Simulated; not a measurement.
All-electron atom: Ho4+ in [Xe] 4f9.

Method: Dirac Kohn-Sham, LDA (Slater exchange, Perdew-Wang correlation), spin-unpolarised, spherical densities, finite nucleus; open shells fill j = l - 1/2 first; Fermi nuclear charge, rms radius 5.2022 fm; computed with a radial shooting solver on a logarithmic mesh with Libxc functionals.

Energy parts (hartree):
| part | energy |
|---|---|
| total | -12615.9454 |
| kinetic | 13876.0350 |
| electron-nucleus | -31043.6932 |
| Hartree | 4813.3991 |
| exchange-correlation | -261.6864 |

Orbitals (lengths in bohr, moments of r in powers of bohr):
1s1/2: occ. 2; eigenvalue (hartree) -2036.891; <1/r> 75.97; <r^4> 9.281e-07; small-component weight 6.26e-02
2s1/2: occ. 2; eigenvalue (hartree) -342.2500; <1/r> 18.24; <r^4> 0.0001445; small-component weight 1.39e-02
2p1/2: occ. 2; eigenvalue (hartree) -325.9977; <1/r> 18.22; <r^4> 0.00008855; small-component weight 1.40e-02
2p3/2: occ. 4; eigenvalue (hartree) -294.5475; <1/r> 15.88; <r^4> 0.0001197; small-component weight 1.29e-02
3s1/2: occ. 2; eigenvalue (hartree) -78.03149; <1/r> 6.665; <r^4> 0.005522; small-component weight 4.47e-03
3p1/2: occ. 2; eigenvalue (hartree) -70.89493; <1/r> 6.585; <r^4> 0.004965; small-component weight 4.42e-03
3p3/2: occ. 4; eigenvalue (hartree) -64.33039; <1/r> 5.988; <r^4> 0.006214; small-component weight 4.10e-03
3d3/2: occ. 4; eigenvalue (hartree) -52.03111; <1/r> 5.873; <r^4> 0.004396; small-component weight 3.99e-03
3d5/2: occ. 6; eigenvalue (hartree) -50.59591; <1/r> 5.727; <r^4> 0.004712; small-component weight 3.90e-03
4s1/2: occ. 2; eigenvalue (hartree) -17.01687; <1/r> 2.799; <r^4> 0.1337; small-component weight 1.45e-03
4p1/2: occ. 2; eigenvalue (hartree) -14.17936; <1/r> 2.693; <r^4> 0.1499; small-component weight 1.37e-03
4p3/2: occ. 4; eigenvalue (hartree) -12.68897; <1/r> 2.486; <r^4> 0.1877; small-component weight 1.25e-03
4d3/2: occ. 4; eigenvalue (hartree) -7.99931; <1/r> 2.271; <r^4> 0.2577; small-component weight 1.08e-03
4d5/2: occ. 6; eigenvalue (hartree) -7.72683; <1/r> 2.220; <r^4> 0.2770; small-component weight 1.05e-03
4f5/2: occ. 6; eigenvalue (hartree) -2.07319; <1/r> 1.730; <r^4> 1.141; small-component weight 6.74e-04
4f7/2: occ. 3; eigenvalue (hartree) -2.03204; <1/r> 1.710; <r^4> 1.206; small-component weight 6.62e-04
5s1/2: occ. 2; eigenvalue (hartree) -3.57738; <1/r> 1.095; <r^4> 4.112; small-component weight 3.25e-04
5p1/2: occ. 2; eigenvalue (hartree) -2.75426; <1/r> 0.9841; <r^4> 6.216; small-component weight 2.69e-04
5p3/2: occ. 4; eigenvalue (hartree) -2.52976; <1/r> 0.9156; <r^4> 7.869; small-component weight 2.40e-04
5d3/2: occ. 0; eigenvalue (hartree) -1.41800; <1/r> 0.6857; <r^4> 24.51; small-component weight 1.40e-04
5d5/2: occ. 0; eigenvalue (hartree) -1.39311; <1/r> 0.6729; <r^4> 26.09; small-component weight 1.35e-04
5f5/2: occ. 0; eigenvalue (hartree) -0.59566; <1/r> 0.3557; <r^4> 312.6; small-component weight 4.54e-05
5f7/2: occ. 0; eigenvalue (hartree) -0.59396; <1/r> 0.3549; <r^4> 317.5; small-component weight 4.55e-05
6s1/2: occ. 0; eigenvalue (hartree) -1.21710; <1/r> 0.4778; <r^4> 94.33; small-component weight 8.28e-05
6p1/2: occ. 0; eigenvalue (hartree) -0.98859; <1/r> 0.4248; <r^4> 154.1; small-component weight 6.87e-05
6p3/2: occ. 0; eigenvalue (hartree) -0.93994; <1/r> 0.4051; <r^4> 183.9; small-component weight 6.43e-05

The highest occupied level is 4f7/2 at -55.295 eV. The density falls to 0.001 e/bohr^3 at r = 3.00 bohr. Summed over all electrons, <r^2> = 30.72 bohr^2, which gives a Langevin (diamagnetic) susceptibility term of -24.3 x 10^-6 cm^3/mol. The electron density at the nucleus is 8.021e+05 e/bohr^3.

The calculation behind this needed 0.18 s (wall time) on one thread (processor not recorded).
